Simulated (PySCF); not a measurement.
Calculated properties of `F[C@H](CC)C(=O)OC1CC1`

Species: C7H11FO2.
SMILES with atom numbers: `[CH3:1][CH2:2][C@@H:3]([F:4])[C:5](=[O:6])[O:7][CH:8]1[CH2:9][CH2:10]1` (hydrogens: H11, H12, H13 on C1; H14, H15 on C2; H16 on C3; H17 on C8; H18, H19 on C9; H20, H21 on C10)

Structure used (GFN2-xTB), in Å, numbered top down from 1:
```xyz
21
C7H11FO2 angstrom
C     -2.3804    0.4417    0.7133
C     -2.5651   -0.2079   -0.6535
C     -1.2912   -0.1197   -1.4989
F     -0.9914    1.1966   -1.7623
C     -0.1284   -0.8002   -0.7816
O     -0.0807   -1.9933   -0.6214
O      0.7688    0.0721   -0.3592
C      1.8905   -0.4110    0.3493
C      3.1739    0.3327    0.1630
C      2.4114    0.4589    1.4491
H     -1.6652   -0.1179    1.3124
H     -2.0167    1.4603    0.5984
H     -3.3278    0.4691    1.2453
H     -2.8198   -1.2626   -0.5446
H     -3.3677    0.2935   -1.1976
H     -1.4370   -0.6103   -2.4703
H      1.8854   -1.4894    0.4526
H      4.0910   -0.2346    0.1501
H      3.1580    1.1739   -0.5115
H      2.7945   -0.0196    2.3366
H      1.8890    1.3847    1.6302
```

Some functional groups and rings: ester, C–F bond and cyclopropane ring.

**GFN2-xTB geometry**

```yaml
Point_group_of_the_GFN2-xTB_geometry: C1
Rotational_constants_A_B_C_of_the_GFN2-xTB_geometry: 2.267, 0.774, 0.760 GHz
```

**PBE0/pcSseg-1 ground state and GIAO shieldings, non-relativistic (PySCF)**

```yaml
Dipole_moment: 1.07 D
HOMO_energy: -8.01 eV
LUMO_energy: 0.11 eV
HOMO–LUMO_gap: 8.12 eV
Lowest_Hirshfeld_atomic_charge: -0.26 e on O6
Highest_Hirshfeld_atomic_charge: +0.21 e on C5
13C_chemical_shifts_computed_TMS_as_zero_by_class: 177.4 (C5), 94.4 (C3), 49.7 (C8), 31.2 (C2), 9.1 (C1), 7.6 (C10), 7.4 (C9) ppm
1H_chemical_shifts_computed_TMS_as_zero_by_class: 5.33 (H17), 5.27 (H16), 1.97 (H15), 1.92 (H14), 1.01 (H19), 1.00 (H11/H12/H13), 0.96 (H21), 0.73 (H20), 0.72 (H18) ppm
Isotropic_shieldings_of_nuclei_other_than_C_and_H_by_class: -72 (O6), 110 (O7), 400 (F4) ppm
Mayer_bond_orders_between_heavy_atoms: C1–C2 1.04, C2–C3 1.02, C3–F4 0.90, C3–C5 0.93, C5–O6 1.92, C5–O7 1.10, O7–C8 0.84, C8–C9 0.96, C9–C10 0.97, C10–C8 0.96
```

Monoisotopic mass (most abundant isotopes): 146.0743 u.

With B = h/(8π²I), that is 505.379 GHz u Å² over I, the principal moments of inertia are 222.9, 653.0 and 664.9 u Å² (most abundant isotopes). The dipole matches unit charges of opposite sign 0.22 Å apart (1 e·Å = 4.8032 D). The rotational constants make it an asymmetric top with κ = (2B − A − C)/(A − C) = -0.98, nearer the prolate limit (−1).

The structure is a single GFN2-xTB conformer in the gas phase; no vibrational or solvent corrections. NMR classes are plain means over equivalent atoms (diastereotopic ones count apart unless rotation or inversion swaps them), as if these changed places fast; in this geometry the members of some classes differ.

For the NMR shielding job (PBE0/pcSseg-1), on Arm Neoverse V2, one thread, on a shared host, this took 44 s of wall time.
